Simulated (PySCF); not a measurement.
This PySCF input is for B(Me)(OMe)(SMe) with one C–H bond (C2–H4) stretched far beyond its equilibrium length. The SCF reference is closed-shell RHF, which describes such a partly broken bond poorly, so its orbital energies, dipole moment and charges are not those of the relaxed molecule.
```python
from pyscf import gto, scf, mcscf
import numpy

mol = gto.Mole()
mol.atom = '''
    B     0.08389416    0.52584247    0.20236313
    C     0.37771297    1.94597973    0.85397945
    H     0.98127927    1.86883691    1.75357320
    H    -1.84375619    3.17061945    1.48975723
    H     0.90372765    2.59782422    0.15704226
    O    -0.63353480    0.32097690   -0.91618411
    C    -1.23032507    1.34592091   -1.67219900
    H    -0.47777868    2.05155242   -2.03301305
    H    -1.72817203    0.87868227   -2.52243803
    H    -1.96482371    1.89134888   -1.07437616
    S     0.73827937   -0.96771928    0.97969146
    C     0.12466588   -2.27300213   -0.13675140
    H    -0.95959904   -2.24535422   -0.15585025
    H     0.47510123   -3.21912101    0.26091381
    H     0.52217947   -2.10692598   -1.13231892
'''
mol.basis = 'sto-3g'
mol.verbose = 3
mol.build()

mf = scf.RHF(mol)
mf.kernel()
mc = mcscf.CASSCF(mf, 8, 6)
mc.fix_spin_(ss=0.0)
mc.kernel()
occ = numpy.linalg.eigvalsh(mc.fcisolver.make_rdm1(mc.ci, mc.ncas, mc.nelecas))[::-1]
ss = mc.fcisolver.spin_square(mc.ci, mc.ncas, mc.nelecas)[0]
print('natural occupations', occ.round(4), ' <S^2>', round(ss, 4))
```

Estimate the SCF-reference dipole moment that CASSCF(6,8)/STO-3G (PySCF) returns for this input.

1.60 D

What is the computed SCF-reference HOMO energy (CASSCF(6,8)/STO-3G)?

-5.40 eV

What nuclear repulsion energy does CASSCF(6,8)/STO-3G give?

285.8912 Eh

What SCF-reference HOMO-LUMO gap does CASSCF(6,8)/STO-3G give?

7.75 eV

Give the SCF-reference Mulliken (on the basis functions themselves) charges in atom order at the level CASSCF(6,8)/STO-3G.

B1 0.28, C2 -0.17, H3 0.06, H4 -0.08, H5 0.06, O6 -0.32, C7 -0.05, H8 0.07, H9 0.08, H10 0.07, S11 0.06, C12 -0.26, H13 0.07, H14 0.07, H15 0.07
